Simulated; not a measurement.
All-electron atom: the magnesium ion Mg3+ in 2s2 2p5 3d2 (not the ground configuration). All-electron calculation, scalar-relativistic Kohn-Sham, MS2 meta-GGA, spin-unpolarised, spherical densities, finite nucleus; meta-GGA in the generalised Kohn-Sham scheme; Fermi nuclear charge, rms radius 3.057 fm. Program: a radial shooting solver on a logarithmic mesh with Libxc functionals.

Unscreened Slater integrals over Kohn-Sham orbitals (hartree).

| integral | value |
|---|---|
| F0(3d,3d) | 0.42360 |
| F2(3d,3d) | 0.21282 |
| F4(3d,3d) | 0.13637 |
| F0(3d,2p) | 0.56139 |
| F2(3d,2p) | 0.091569 |
| G1(3d,2p) | 0.058212 |
| G3(3d,2p) | 0.032759 |
| F0(3d,2s) | 0.55979 |
| G2(3d,2s) | 0.053020 |
| F0(2p,2p) | 1.7771 |
| F2(2p,2p) | 0.82958 |
| F0(2p,2s) | 1.6391 |
| G1(2p,2s) | 0.94395 |
| F0(2s,2s) | 1.5499 |

Derived for the open shells (J is the average intra-shell exchange parameter used in DFT+U). 2p: J = F2/5 = 0.1659 hartree. 3d: Racah B = F2/49 - 5 F4/441 = 0.002797 hartree, C = 35 F4/441 = 0.01082 hartree, C/B = 3.87, F4/F2 = 0.641, J = (F2 + F4)/14 = 0.02494 hartree.

Timing: the run behind this took 0.04 s on one thread (processor not recorded).
